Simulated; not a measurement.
Species: Bk3+. Configuration: [Rn] 5f8. Calculated with a radial shooting solver on a logarithmic mesh with Libxc functionals: Dirac Kohn-Sham, BLYP, spin-unpolarised, spherical densities, finite nucleus; open shells fill j = l - 1/2 first; Fermi nuclear charge, rms radius 5.82 fm (estimated from 0.836 A^(1/3) + 0.57 fm).

Radial electron density D(r) = 4 pi r^2 rho(r):

r (bohr),D(r) (e/bohr)
0.0008027,23.28
0.000927,27.94
0.001079,33.72
0.001246,40.09
0.001451,47.85
0.001676,56.21
0.001935,65.58
0.002253,76.49
0.002602,87.66
0.003005,99.40
0.003498,112.0
0.00404,123.7
0.004666,134.5
0.005432,144.2
0.006273,150.9
0.007303,154.8
0.008434,155.1
0.00974,152.3
0.01134,146.9
0.0131,140.9
0.01512,136.3
0.01761,135.5
0.02033,140.3
0.02348,150.9
0.02734,166.2
0.03157,180.4
0.03675,189.4
0.04245,188.4
0.04902,178.3
0.05707,163.7
0.06591,155.0
0.07612,157.9
0.08861,172.2
0.1023,185.2
0.1191,183.7
0.1376,163.7
0.1589,136.5
0.185,119.7
0.2136,123.5
0.2467,135.4
0.2872,135.6
0.3317,115.1
0.3831,84.44
0.446,59.13
0.515,49.00
0.5996,46.55
0.6925,43.19
0.7997,36.14
0.931,27.52
1.075,20.98
1.242,16.27
1.446,12.19
1.669,8.553
1.928,5.313
2.245,2.737
2.592,1.231
3.018,0.4350
3.485,0.1318
4.025,0.03152
4.686,0.005201
5.411,0.0007056

D(r) has 4 maxima, at r = 0.00797, 0.0389, 0.109, 0.267 bohr, and minima at 0.0168, 0.0686, 0.193 bohr, inside which lie 2.11, 10.84, 30.26 electrons.

The calculation behind this took 0.17 s of wall time on one thread (processor not recorded).
